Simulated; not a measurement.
Reactions of C₂H₆O₂Sn, SMILES `CC(=O)[O][SnH3]`.

Isolated molecules relaxed with PBE0-D4/def2-TZVP; ΔE leaves out vibrations. CBS: MP2 limit from def2 TZ/QZ plus the TZ coupled-cluster correction, frozen cores. This one scheme is used for every species. Elements past krypton have def2 core potentials. For Ga, Ge, I, Sn outer-core shells are correlated without core-valence functions, which leaves a few kJ/mol of doubt a bond. Scalar relativity is left out up to krypton. Each species was taken in one conformer, which may not be the lowest. Close contacts that the SMILES don't draw, and that count in the energies: Sn···O 2.65 Å in `CC(=O)[O][SnH3]`.

```tsv
reaction	MP2/CBS(def2) (eV)	CCSD/CBS(def2) (eV)	CCSD(T)/CBS(def2) (eV)
`CC(=O)[O][SnH3]` + `O=CO` → `O=C[O][SnH3]` + `CC(=O)O`	0.00	0.00	0.00
`CC(=O)[O][SnH3]` + `COC(C)=N` → `CO[C](=N)[SnH3]` + `COC(C)=O`	1.62	1.58	1.57
`CC(=O)[O][SnH3]` + `COCCCl` → `Cl[CH2][SnH3]` + `COCOC(C)=O`	1.03	1.00	1.00
`CC(=O)[O][SnH3]` + `CC=N` → `C/C=N/C(C)=O` + `[OH][SnH3]`	0.53	0.56	0.57
`CC(=O)[O][SnH3]` + `[GaH3]` → `C[C](=O)[GaH2]` + `[OH][SnH3]`	0.79	0.80	0.80
`CC(=O)[O][SnH3]` + HI → `[SnH3][I]` + `CC(=O)O`	-0.78	-0.74	-0.69
`CC(=O)[O][SnH3]` → `C[O][Sn][O]C`	-0.44	-0.31	-0.28
`CC(=O)[O][SnH3]` → `[CH3][SnH3]` + `O=C=O`	0.39	0.48	0.48
`CC(=O)[O][SnH3]` + `[GeH3][GeH3]` → `[GeH3][SnH3]` + `CC(=O)[O][GeH3]`	-0.02	-0.02	0.01
`CC(=O)[O][SnH3]` + `COCF` → `FC[O][SnH3]` + `COC(C)=O`	0.25	0.24	0.26
```

Largest T1 diagnostic: 0.018, for `O=C=O`.

Wall times of runs on species here (2 to 15 atoms): PBE0-D4/def2-TZVP relaxation (25 runs), 2 s to 3.1 min each on 2 to 4 threads, plus one NVIDIA H100 GPU for one of the runs; PBE0-D4/def2-TZVP vibrational analysis (21 runs), 3.6 s to 3.4 min each on 2 to 4 threads. They ran on various AMD EPYC, Arm Neoverse and Intel Xeon processors (where recorded). Some hosts and some GPUs were shared, and the program was a development build.
